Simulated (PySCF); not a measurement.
The PySCF input:
```python
from pyscf import gto, scf, dft

mol = gto.M(
    atom='''
C    -0.565526    0.436848   -0.015383
F     0.532153   -0.257294    0.015555
H    -1.396222   -0.305438   -0.047703
''',
    basis='cc-pvdz',
    charge=0,
    spin=0,
    verbose=4,
)

mf = dft.RKS(mol)
mf.xc = 'bhandhlyp'
mf.kernel()
```

Predict the nuclear repulsion energy from BHANDHLYP/cc-pVDZ (PySCF).

27.3128 Eh

What number of basis functions does BHANDHLYP/cc-pVDZ give?

33

Estimate the HOMO energy that BHANDHLYP/cc-pVDZ returns for this input.

-8.34 eV
